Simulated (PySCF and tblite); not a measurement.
Values are calculated unless marked as measured or tabulated.
System: C7H12F (charge +1), numbered as in [F:1][CH2:2][C+:3]1[CH2:4][CH2:5][CH2:6][CH2:7][CH2:8]1.

Motion: shift of H on C5 from C5 to C3. GFN2-xTB gives an electronic barrier of 13.7 kcal/mol and a reaction energy of 9.6 kcal/mol.

The ion is treated without a counter-ion.

Question: What does CAM-B3LYP/pcSseg-1 + D3(BJ), IEF-PCM methanol give on PBE0-D3(BJ)/def2-SVP geometries?

Answer: A barrier of 13.3 kcal/mol, 0.4 below the tight-binding barrier (from unrounded values), a reaction energy of 4.8 kcal/mol and, with GFN2-xTB thermal terms, ΔG‡(298 K) = 14.1 kcal/mol and k = 311 s⁻¹ (1 equivalent path).

Question: And the level of the geometries itself, PBE0-D3(BJ)/def2-SVP?

Answer: 12.2 kcal/mol.

Programs: tblite and PySCF.

Cost: the run behind this (20 atoms in its input) needed 11 min of wall time on one thread of Arm Neoverse V2, with a peak memory of 1.2 GiB. The host was shared, so the time is rough.
